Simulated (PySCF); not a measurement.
**Two-component Hartree-Fock for No⁹⁶⁺ (nobelium, charge +96)**

Start: [He] 2s2 2p2; 2p1/2 filled at m_j = -1/2, +1/2. Calculated with PySCF 2.14 in an uncontracted even-tempered set (16 s from 110 bohr⁻², ratio 2.4; 14 p from 140 bohr⁻², ratio 2.4; 5 d from 440 bohr⁻², ratio 2.6; 4 f from 660 bohr⁻², ratio 2.6): generalised Hartree-Fock with the X2C-1e Hamiltonian and a Gaussian nucleus; one run each with spin-orbit coupling (SO) switched off, then screened by Boettger's factors.

```json
{"spinor shell": "1s1/2", "electrons": "2", "ε, spin-free (eV)": "-163617.1", "ε, screened SO (eV)": "-163319.6", "weight of nominal j (screened SO)": "1.000", "rms radius, screened SO (bohr)": "0.0129"}
{"spinor shell": "2s1/2", "electrons": "2", "ε, spin-free (eV)": "-41174.0", "ε, screened SO (eV)": "-41080.9", "weight of nominal j (screened SO)": "1.000", "rms radius, screened SO (bohr)": "0.0511"}
{"spinor shell": "2p1/2", "electrons": "2", "ε, spin-free (eV)": "-35495.8", "ε, screened SO (eV)": "-40587.7", "weight of nominal j (screened SO)": "1.000", "rms radius, screened SO (bohr)": "0.0421"}
```

```tsv
quantity	spin-free	screened SO
E (hartree)	-18087.17017	-18467.29137
M_J	0	0
⟨J²⟩	2.000	0.000
⟨L²⟩	2.000	1.333
⟨S²⟩	2.000	1.333
```

Breit and QED terms are absent; they matter most for the inner s and p1/2 levels.

Densities and radii are taken from the X2C orbitals without a picture-change correction, which distorts them close to the nucleus.

Without spin-orbit coupling the j labels of p, d and f shells carry no meaning; the spin-free column gives the mean over the occupied spinors of each nl shell.

Time and hardware: of two timed runs behind this, the shorter took 5.1 s of wall time and the longer 8.6 s, on one thread of Arm Neoverse V2. The hosts were shared with other jobs. Work shared with other runs, such as the integrals, isn't counted.
